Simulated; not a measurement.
Values are calculated unless marked as measured or tabulated.
Re V, 71 electrons, occupied as [Xe] 4f14 5d1 5f2 (not the ground configuration). Code: a radial shooting solver on a logarithmic mesh with Libxc functionals. Model: Dirac Kohn-Sham, PBE, spin-unpolarised, spherical densities, finite nucleus; open shells are shared between the two j in proportion to 2j + 1; Fermi nuclear charge, rms radius 5.3698 fm.

Normalised radial functions P(r) = r R(r) (large component), r in bohr:

```
   r/bohr * 4f5/2, o 4f7/2, + 5f7/2 (the largest magnitude, 1.29, reaches the edge; | marks zero, & curves that meet)
 0.003565                             &
 0.005624                             &
 0.008874                             &
    0.014                             &
  0.02209                             &
  0.03485                             &
  0.05499                             +&
  0.08676                             +  &
   0.1369                             |+      &
    0.216                             |  +              &
   0.3407                             |    +                     &
   0.5376                             |  +                      &
   0.8482                            +|               &
    1.338                      +      |     &
    2.111                +            |&
    3.331                 +           &
    5.256                         +   &
    8.293                             &
```

4f5/2: eigenvalue -100.69 eV, 0 radial nodes, <r> = 0.571 bohr, 90 % of the charge inside 0.937 bohr. 4f7/2: eigenvalue -98.164 eV, 0 radial nodes, <r> = 0.580 bohr, 90 % of the charge inside 0.951 bohr. 5f7/2: eigenvalue -21.442 eV, 1 radial node at r = 0.785 bohr, <r> = 2.91 bohr, 90 % of the charge inside 4.35 bohr.

Time and hardware: the calculation behind this took 0.18 s of wall time on one thread (processor not recorded).
